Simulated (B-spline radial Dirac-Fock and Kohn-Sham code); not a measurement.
# Elastic scattering of 25.9 keV electrons by neutral thorium

Level of theory: relativistic (Dirac) partial waves in the static field of the Dirac-Fock atom with Furness-McCarthy exchange, without polarisation or absorption potentials; a radial atomic solver.

Input of the calculation (task.json; shells as n, l, electrons):

```json
{"items": [{
  "Z": 90,
  "q": 0,
  "cfg": [[1, 0, 2], [2, 0, 2], [2, 1, 6], [3, 0, 2], [3, 1, 6], [3, 2, 10], [4, 0, 2], [4, 1, 6], [4, 2, 10], [4, 3, 14], [5, 0, 2], [5, 1, 6], [5, 2, 10], [6, 0, 2], [6, 1, 6], [6, 2, 2], [7, 0, 2]],
  "A": 232,
  "rrms": 5.7848,
  "do": "elastic",
  "energies": [[25900.0, 0]],
  "theta": [0, 0.5, 1, 2, 4, 8, 12, 16, 24, 32, 45, 60, 75, 90, 105, 120, 135, 150, 165, 180]
}]}
```

Command: `python xray2_run.py task.json out`

| θ (°) | dσ/dΩ (Å²/sr) | Sherman function |
| --- | --- | --- |
| 0 | 328 | 0.000 |
| 0.5 | 248 | 0.000 |
| 1 | 132 | 0.000 |
| 2 | 36.8 | 0.000 |
| 4 | 6.34 | 0.000 |
| 8 | 0.824 | 0.001 |
| 12 | 0.242 | 0.001 |
| 16 | 0.0999 | -0.001 |
| 24 | 0.0305 | -0.010 |
| 32 | 0.0126 | -0.011 |
| 45 | 0.00421 | 0.041 |
| 60 | 0.00169 | 0.135 |
| 75 | 0.000899 | 0.099 |
| 90 | 0.000617 | -0.119 |
| 105 | 0.000531 | -0.334 |
| 120 | 0.000529 | -0.403 |
| 135 | 0.000560 | -0.350 |
| 150 | 0.000597 | -0.244 |
| 165 | 0.000623 | -0.123 |
| 180 | 0.000633 | 0.000 |

The total elastic cross section is 0.750 Å², the first transport cross section 0.0137 Å² and the second, weighted with (3/2) sin²θ, 0.0248 Å². The mean deflection is ⟨1 − cos θ⟩ = 0.0183, and 0.47 % of the collisions scatter beyond 90°.

On this grid of angles the cross section has a minimum near 120°.

Phase shifts modulo π (rad) for κ = −1 to −5: 0.009, 1.521, 0.532, -0.145, -0.631.
